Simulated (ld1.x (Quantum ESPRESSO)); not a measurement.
## Reading a pseudo-wave (francium (Fr))

Columns: radius, all-electron u(r) and pseudo u(r) of the 6p shell (level -17.61 eV) of francium in the configuration [Xe] 4f14 5d10 6s2 6p6 6d0 7s0 7p0; LDA (PZ), scalar-relativistic, RRKJ scheme, ld1.x (Quantum ESPRESSO) 7.5.

```tsv
r (bohr)	all-electron	pseudo
0.180	-0.0119	0.0156
0.360	0.1742	0.0612
0.540	-0.2722	0.1326
0.720	-0.3834	0.2238
0.900	-0.1789	0.3268
1.080	0.1232	0.4327
1.260	0.3947	0.5328
1.440	0.5914	0.6189
1.620	0.7112	0.6846
1.800	0.7673	0.7256
1.980	0.7763	0.7406
2.160	0.7531	0.7306
2.340	0.7095	0.6992
2.520	0.6543	0.6517
2.700	0.5936	0.5942
2.880	0.5318	0.5327
3.060	0.4716	0.4718
3.240	0.4147	0.4147
3.420	0.3621	0.3621
3.600	0.3143	0.3143
3.780	0.2714	0.2714
3.960	0.2334	0.2334
4.140	0.1998	0.1998
4.320	0.1706	0.1706
4.500	0.1451	0.1451
4.680	0.1231	0.1231
```

(1) How many radial nodes do the two functions have?

(2) At about which radius was the pseudo-wave matched?

(3) Where does each function peak?

(4) Is the pseudo-wave norm-conserving?

Answers

(1) The all-electron 6p function has n − l − 1 = 4 (the table is too coarse to show those close to the nucleus); the pseudo-wave has 0, since the states of the same l below it are removed with the core.

(2) 3.25 bohr. The columns agree to 0.0005 from 3.06 bohr on; several derivatives are matched, so the curves merge somewhat inside the radius.

(3) Outermost all-electron maximum near 1.98 bohr, pseudo maximum near 1.98 bohr (to the table’s step).

(4) Yes: the RRKJ scheme keeps the norm inside the radius equal to the all-electron one, which fixes the energy derivative of the logarithmic derivative at the level.

Cost: the run behind this needed 3.3 s of wall time on one thread (processor not recorded).
